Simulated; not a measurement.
Question: Species: the neptunium ion Np3+. Configuration: [Rn] 5f4. Calculated with a radial shooting solver on a logarithmic mesh with Libxc functionals: Dirac Kohn-Sham, PBE, spin-unpolarised, spherical densities, point nucleus; open shells fill j = l - 1/2 first. Some entries of the table are withheld. Estimate them.

orbital  occ.  eigenvalue (eV)  <r> (bohr)  <r^2> (bohr^2)
1s1/2       2        -118961.6     0.01342       0.0002534
2s1/2       2        -22326.34     0.05555        0.003728
2p1/2       2        -21529.85     0.04493        0.002565
2p3/2       4        -17487.68     0.05531        0.003729
3s1/2       2        -5672.993         (1)         0.02413
3p1/2       2        -5312.409      0.1359         0.02167
3p3/2       4        -4378.303      0.1546         0.02778
3d3/2       4        -3812.603      0.1332         0.02082
3d5/2       6        -3624.364      0.1387         0.02244
4s1/2       2        -1472.391      0.3143             (2)
4p1/2       2        -1309.672      0.3126          0.1113
4p3/2       4        -1064.810      0.3493          0.1386
4d3/2       4        -807.2772      0.3456          0.1377
4d5/2       6        -762.4275      0.3566          0.1463
4f5/2       6        -423.8414      0.3448          0.1392
4f7/2       8        -412.0447      0.3502          0.1434
5s1/2       2        -346.8346      0.6534          0.4774
5p1/2       2        -283.2645      0.6792          0.5180
5p3/2       4        -224.5952      0.7584          0.6455
5d3/2       4              (3)      0.8471          0.8151
5d5/2       6              (4)      0.8751          0.8698
6s1/2       2         -72.4208       1.435           2.297
6p1/2       2         -53.8550       1.594           2.848
6p3/2       4         -44.0080       1.812           3.675
5f5/2       4         -27.1847       1.340             (5)
5f7/2       0         -26.1897       1.374             (6)

Answer: 
(1) 3s1/2 <r> (bohr): 0.1447
(2) 4s1/2 <r^2> (bohr^2): 0.1117
(3) 5d3/2 eigenvalue (eV): -131.8597
(4) 5d5/2 eigenvalue (eV): -123.1432
(5) 5f5/2 <r^2> (bohr^2): 2.178
(6) 5f7/2 <r^2> (bohr^2): 2.293

The calculation behind this took 0.25 s on one thread of Intel Xeon Platinum 8488C. The host was shared with other jobs, which can slow a run.
